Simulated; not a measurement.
Consider the substitution at a C–Ge bond: `N=[C](N)[GeH3]` + H–F → `N=C(N)F` + GeH₄.

Isolated molecules relaxed with PBE0-D4/def2-TZVP; ΔE leaves out vibrations. CCSD(T)/CBS adds triple-zeta CCSD(T) − MP2 to the extrapolated MP2 energy (def2 sets, frozen cores). This one scheme is used for every species. Functionals use def2-TZVPP. B3LYP here is the variant with VWN-RPA as its local correlation; programs differ in this. For Ge outer-core shells are correlated without core-valence functions, which leaves a few kJ/mol of doubt a bond. Scalar relativity is left out up to krypton. One conformer a species, not always the lowest.

CCSD(T)/CBS gives +11.5 kJ/mol.

Another level gave -6.3 kJ/mol. Which?
A. CCSD(T)/def2-TZVPP
B. PBE0/def2-TZVPP
C. B3LYP/def2-TZVPP
D. B2PLYP/def2-TZVPP

D. B2PLYP -6.3, B3LYP -15.9, PBE0 -11.8, CCSD(T)/def2-TZVPP 4.4 kJ/mol.

Largest T1 diagnostic among the species: 0.013.

In def2-TZVPP, CCSD(T) changes the Hartree–Fock value by +33.1 kJ/mol (the triples alone add +3.7 kJ/mol) and MP2 changes it by +41.8 kJ/mol. The D4 term adds +9.0 kJ/mol with B3LYP and +4.9 kJ/mol with PBE0; it sums over pairs of atoms, weighted by their polarisabilities, and B3LYP, whose exchange is more repulsive, gets the larger term.

CCSD(T)/CBS has its own doubt, a few kJ/mol and more with outer-core shells, so smaller differences from it don't rank the levels.

Wall-clock times of runs on species here (2 to 10 atoms): PBE0-D4/def2-TZVPP single point (4 runs), 0.15 to 2.6 s each; CCSD(T)/def2-TZVPP single point (4 runs), 0.25 s to 2 min each. They ran on 2 to 4 threads of Arm Neoverse V1 (where recorded). Some hosts were shared with other jobs. The program was a development build.
